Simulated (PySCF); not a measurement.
NICS in rings of unrelated molecules.

NICS is the negative of the GIAO shielding at a point without a nucleus: at the ring centre (0) and 1 Å above and below it (1); zz is the component along the ring normal. Level: GIAO PBE0/pcSseg-1 (PySCF, non-relativistic, gas phase) on the GFN2-xTB geometries, one conformer each. Atom numbers follow the mapped SMILES.

Task: Order these rings by mean NICS(1)zz, lowest (most negative) first (ppm).
A. ring C3–C4–C5–C6–Si8–O9 in `[CH3:1][CH2:2][C@@H:3]1[CH2:4][CH2:5][C@H:6]([Cl:7])[SiH2:8][O:9]1`
B. ring C2–C3–C4–C5–C6–C7–C10 in `[H]/[N:9]=[CH:8]\[C:7]1=[CH:10][C:2](=[CH2:1])[CH:3]=[CH:4][CH:5]=[CH:6]1`
C. ring C8–C9–C10 in `[CH3:1][C:2]1=[C:3]([C:4]#[N:5])[CH:6]=[CH:7][C:8]12[CH2:9][CH2:10]2`
D. ring C2–C3–C4–C5–C9–C10 in `[CH3:1][c:2]1[cH:3][cH:4][c:5]2[nH:6][cH:7][cH:8][c:9]2[cH:10]1`
E. ring C3–C7–C8 in `[CH2:1]=[CH:2][C@@:3]1([C:4](=[O:5])[Cl:6])[CH2:7][C:8]1([CH3:9])[CH3:10]`
F. ring C2–C3–C4 in `[CH3:1][c+:2]1[cH:3][c:4]1[CH2:5][F:6]` (charge +1)

Result: D (-29.2), F (-24.5), C (-22.5), E (-19.2), A (3.4), B (20.0).

```tsv
SMILES	ring	NICS(0)	NICS(1)	NICS(1)zz	HOMA	rms pucker (Å)	ring atoms with four or more neighbours
Cc1ccc2[nH]ccc2c1	6-membered carbocycle; formal bonds all aromatic	-10.1	-11.8	-29.2	0.95	0.00	0
C[c+]1cc1CF	3-membered carbocycle; bonds drawn aromatic by RDKit's count	-24.3	-14.1	-24.5	0.95	0.00	0
CC1=C(C#N)C=CC12CC2	3-membered carbocycle; formal bonds all single	-42.7	-7.2	-22.5	–	0.00	3
C=C[C@@]1(C(=O)Cl)CC1(C)C	3-membered carbocycle; formal bonds all single	-43.5	-7.8	-19.2	–	0.00	3
CC[C@@H]1CC[C@H](Cl)[SiH2]O1	6-membered ring with O and Si; formal bonds all single	-1.7	-1.6	3.4	–	0.21	5
[H]/N=C\C1=CC(=C)C=CC=C1	7-membered carbocycle; formal bonds all aromatic	10.7	5.0	20.0	0.32	0.04	0
```

NICS(0) gives another order. The isotropic NICS(1) gives another order. HOMA uses Krygowski's 1993 parameters; it is left out where a ring has a four-coordinate atom, a triple bond, no multiple bond or a kind of bond without parameters. NICS(1) and NICS(1)zz are means over the two faces.

Run times: 6 timed runs behind this (PBE0/pcSseg-1 NMR shielding; inputs of 12 to 22 atoms) took 9.8 s to 3.2 min of wall time each (median 44 s), on one thread of Arm Neoverse N1 (where recorded). Some hosts were shared with other jobs.
